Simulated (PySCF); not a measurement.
C$_{3}$H$_{6}$O, triplet, geometry from GFN2-xTB (a higher spin typed on purpose: for a closed-shell molecule this is an excited state). Base run: MN15/6-31G** (PySCF).

Input for PySCF:
```python
from pyscf import gto, scf, dft

mol = gto.M(
    atom='''
C    -1.22713005    0.02141269   -0.69405154
C    -0.02911417    0.21941696    0.24625267
C     1.27910480    0.20129301   -0.55801993
O    -0.04578439   -0.39954827    1.37186713
H    -1.20606097   -0.96417817   -1.16962628
H    -1.20262401    0.79356714   -1.45777495
H    -2.12948942    0.10849515   -0.09514843
H     2.09007661    0.41134659    0.13387813
H     1.44992679   -0.77354963   -1.02546649
H     1.22728260    0.96796913   -1.32588623
''',
    basis='6-31g**',
    spin=2,
    verbose=4,
)

mf = dft.UKS(mol)
mf.xc = 'mn15'
mf.kernel()
mf.analyze()
```

Variants of this job, named by their change:

```csv
change,ΔE vs base (mEh),grid points,electrons on the grid
base,0.000,115288,32.00001
grids.radi_method = mura_knowles,0.000,110104,32.00001
grids.becke_scheme = stratmann,0.000,115288,32.00000
"grids.atom_grid = (30, 110)",-0.181,24624,32.00074
grids.radi_method = delley,0.000,124216,32.00001
grids.level = 1,0.319,35552,31.99991
grids.radi_method = gauss_chebyshev,-0.002,112584,32.00001
"grids.atom_grid = (50, 194)",0.022,66008,31.99978
grids.level = 0,-80.346,8064,32.01840
"grids.atom_grid = (150, 974)",0.000,810840,32.00000
grids.level = 2,0.002,77064,32.00001
```

Open shells are given as the SCF converged; they aren't shown to be the lowest states, and a large step between rows can be another state.
